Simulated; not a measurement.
The numbers below are computed, except where a source is named.
K3+, configuration [Ne] 3s2 3p3 3d1 (not the ground configuration).

Level of theory: Dirac Kohn-Sham, LDA (Slater exchange, VWN5 correlation), spin-unpolarised, spherical densities, finite nucleus; open shells fill j = l - 1/2 first; Fermi nuclear charge, rms radius 3.4349 fm (a radial shooting solver on a logarithmic mesh with Libxc functionals).

Energy parts (eV):
part                      energy
total                 -16233.934
kinetic                16338.757
electron-nucleus      -38036.659
Hartree                 6293.098
exchange-correlation    -829.130

Orbitals (lengths in bohr, moments of r in powers of bohr; r(max) is where P^2 peaks):
orbital  occ.  eigenvalue (eV)   r(max)      <r>      <r^4>   <1/r>
1s1/2       2        -3559.211  0.05314  0.08123  0.0002029   18.67
2s1/2       2        -396.9454   0.3186   0.3880    0.05674   3.803
2p1/2       2        -327.0536   0.2605   0.3482    0.04748   3.734
2p3/2       4        -324.1465   0.2625   0.3507    0.04864   3.698
3s1/2       2         -73.4261    1.047    1.197      4.271   1.171
3p1/2       2         -56.1861    1.094    1.281      6.081   1.067
3p3/2       1         -55.8468    1.099    1.287      6.192   1.060
3d3/2       1         -30.5749    1.178    1.525      15.30  0.8217
3d5/2       0         -30.5492    1.180    1.526      15.35  0.8207
4s1/2       0         -23.2716    2.715    2.926      134.3  0.4653
4p1/2       0         -18.7495    3.034    3.275      215.7  0.4160
4p3/2       0         -18.6816    3.045    3.286      218.4  0.4144

The highest occupied level is 3d3/2 at -30.575 eV. Summed over all electrons, <r^2> = 13.14 bohr^2, which gives a Langevin (diamagnetic) susceptibility term of -10.4 x 10^-6 cm^3/mol. The electron density at the nucleus is 5162 e/bohr^3.

Time and hardware: the run behind this took 0.07 s on one thread of Arm Neoverse V2. The host was shared with other jobs, which can slow a run.
